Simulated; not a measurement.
The numbers below are computed, except where a source is named.
Rf II, configuration [Rn] 5f14 6d1 7s1.5 7p0.5 (fractional occupations, a model configuration). Code: a radial shooting solver on a logarithmic mesh with Libxc functionals. Model: scalar-relativistic Kohn-Sham, r2SCAN, spin-polarised, spherical densities, finite nucleus; open shells are filled with parallel spins first (spin-orbit coupling, left out, can overturn this in heavy ions); meta-GGA in the generalised Kohn-Sham scheme; Fermi nuclear charge, rms radius 5.95 fm (estimated from 0.836 A^(1/3) + 0.57 fm).

Unscreened Slater integrals over Kohn-Sham orbitals (hartree). They are taken over the spin-up orbitals.

integral,value
"F0(7p,7p)",0.22073
"F2(7p,7p)",0.12150
"F0(7p,6d)",0.26017
"F2(7p,6d)",0.10372
"G1(7p,6d)",0.071627
"G3(7p,6d)",0.052297
"F0(7p,7s)",0.24803
"G1(7p,7s)",0.13613
"F0(7p,5f)",0.28647
"F2(7p,5f)",0.041259
"G2(7p,5f)",0.010619
"G4(7p,5f)",0.0094134
"F0(6d,6d)",0.37492
"F2(6d,6d)",0.19325
"F4(6d,6d)",0.12644
"F0(6d,7s)",0.32478
"G2(6d,7s)",0.13022
"F0(6d,5f)",0.47952
"F2(6d,5f)",0.13251
"F4(6d,5f)",0.065223
"G1(6d,5f)",0.059629
"G3(6d,5f)",0.046918
"G5(6d,5f)",0.035947
"F0(7s,7s)",0.29718
"F0(7s,5f)",0.37797
"G3(7s,5f)",0.017880
"F0(5f,5f)",0.96905
"F2(5f,5f)",0.48255
"F4(5f,5f)",0.31653
"F6(5f,5f)",0.23310

Derived for the open shells (J is the average intra-shell exchange parameter used in DFT+U). 6d: Racah B = F2/49 - 5 F4/441 = 0.002510 hartree, C = 35 F4/441 = 0.01003 hartree, C/B = 4.00, F4/F2 = 0.654, J = (F2 + F4)/14 = 0.02284 hartree. 7p: J = F2/5 = 0.02430 hartree.

Run time: the run behind this took 0.45 s on one thread (processor not recorded).
